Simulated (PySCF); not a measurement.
Simulated absorption spectrum

Compound: C2H11NOSi3.
SMILES: `CC(=O)[SiH2]N([SiH3])[SiH3]`

Computed with TDDFT CAM-B3LYP/def2-SVPD, vertical, gas phase, core orbitals frozen in the response (PySCF 2.14.0, density-fitted response routines). One conformer (not necessarily the lowest) at the GFN2-xTB geometry, without solvent, vibrations or thermal averaging. GFN2-xTB frequencies show an imaginary mode (34i cm⁻¹), so this geometry is no minimum at that level. Torsions of this conformer, `[CH3:1][C:2](=[O:3])[SiH2:4][N:5]([SiH3:6])[SiH3:7]`: C1–C2–Si4–N5 180°, C2–Si4–N5–Si6 178°.

Computed states:

```json
{"state": "S1", "E (eV)": "3.68", "f": "0.0005"}
{"state": "S2", "E (eV)": "5.62", "f": "0.013"}
{"state": "S3", "E (eV)": "6.25", "f": "0.0002"}
{"state": "S4", "E (eV)": "6.49", "f": "0.0039"}
{"state": "S5", "E (eV)": "6.62", "f": "0.023"}
{"state": "S6", "E (eV)": "6.76", "f": "0.0003"}
{"state": "S7", "E (eV)": "7.13", "f": "0.0020"}
{"state": "S8", "E (eV)": "7.52", "f": "0.055"}
```

Each state is given a Gaussian of 0.4 eV full width at half maximum, with ε(max) = 2.175×10⁸ f / Δν̃ (Δν̃ the width in cm⁻¹). The cross-section is σ = 3.8235×10⁻²¹ ε cm², given in Mb (10⁻¹⁸ cm²). The width is an assumption, not a result. The curve ends short of the highest state used, and states not computed would add to its high-energy end.

Problem. Give the broadened spectrum and its maxima.

Solution. 
(E (eV), σ (Mb)): (3.08, 0.00), (3.21, 0.00), (3.34, 0.02), (3.48, 0.07), (3.61, 0.13), (3.74, 0.13), (3.87, 0.07), (4.01, 0.02), (4.14, 0.00), (4.27, 0.00), (4.40, 0.00), (4.53, 0.00), (4.67, 0.00), (4.80, 0.00), (4.93, 0.00), (5.06, 0.01), (5.20, 0.15), (5.33, 0.75), (5.46, 2.09), (5.59, 3.27), (5.72, 2.84), (5.86, 1.27), (5.99, 0.36), (6.12, 0.25), (6.25, 0.96), (6.39, 3.20), (6.52, 5.94), (6.65, 6.52), (6.78, 4.19), (6.92, 1.63)

Maxima: 337 nm (3.68 eV), ε about 36, made up of S1 (100%); 221 nm (5.62 eV), ε about 870, made up of S2 (100%); 188 nm (6.61 eV), ε about 1800, made up of S4 (12%) and S5 (87%) (ε in L mol⁻¹ cm⁻¹; maxima over ε = 5, shares over 10%).

Problem. On this curve, what absorbance would a 10⁻³ mol/L sample give at 365 nm over a 1 cm path?

Solution. 365 nm is 3.397 eV, where ε is about 9.1 L mol⁻¹ cm⁻¹, so A = ε c l ≈ 0.0091 (Beer–Lambert, with the gas-phase spectrum and the assumed width).

Problem. Coming from long wavelengths, where does ε first pass 100 L mol⁻¹ cm⁻¹?

Solution. At about 235 nm (5.27 eV), 1.59 eV above S1.

Problem. What would ε be at 6.61 eV, the highest of these maxima, with half the width (0.2 eV)?

Solution. About 3250 L mol⁻¹ cm⁻¹ against 1750, a factor of about 1.9; a lone state at its own centre would give exactly 2.

The TDDFT CAM-B3LYP/def2-SVPD run behind this (18 atoms in its input) took 2 min on one thread of Arm Neoverse N1, with a peak memory of 1.2 GiB. The host was shared with other jobs.
